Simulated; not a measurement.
Harmonic frequencies (cm⁻¹) at PBE0-D4/def2-TZVP from the program: 76, 147, 190, 334, 376, 520, 746, 787, 932, 1003, 1050, 1087, 1114, 1206, 1254, 1372, 1382, 1473, 1704, 2604, 2702, 3044, 3101, 3396.

Each molecule was computed in one conformer, which needn't be the lowest.

Task: Which molecule is it?
A. `O[BH][GaH][GeH3]`
B. `C=NB(C)F`
C. `BC(=N)CF`
D. `CN1BC1F`

Result: C.

Wall times of runs on species here: PBE0-D4/def2-TZVP vibrational analysis (4 runs), 60 s to 9.2 min each. They ran on 2 to 4 threads of various AMD EPYC and Arm Neoverse processors. Shared hosts; development build.
